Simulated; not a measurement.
Spin states of [Zn(SH)]+ ([SH][Zn+]). Each multiplicity (1, 3) was relaxed separately, from its own r2SCANh/def2-TZVP geometry; that of the singlet:

```xyz
3

Zn    -0.8724    -0.9902    -0.7129
S     -0.0164     0.8341    -0.0129
H      0.8887     0.1560     0.7259
```

Charge 1. Energies are electronic, without zero-point terms. Only these multiplicities were tried. The multiplicity alone is fixed; the spatial state is the one that the search reached.

Results with frozen-core MP2/def2-TZVP (restricted for the singlet, unrestricted otherwise):

```csv
state,ΔE (kcal/mol),<S²> of the reference,point group,bonding,Hessian
singlet,0.0,0.00,Cs,same bonds,minimum
triplet,27.2,2.02,Cs,same bonds,minimum
```

- singlet: distances Zn1–S2 2.137 Å.
- triplet: distances Zn1–S2 2.523 Å.

Frozen core orbitals: 10, fewer than the noble-gas cores hold.
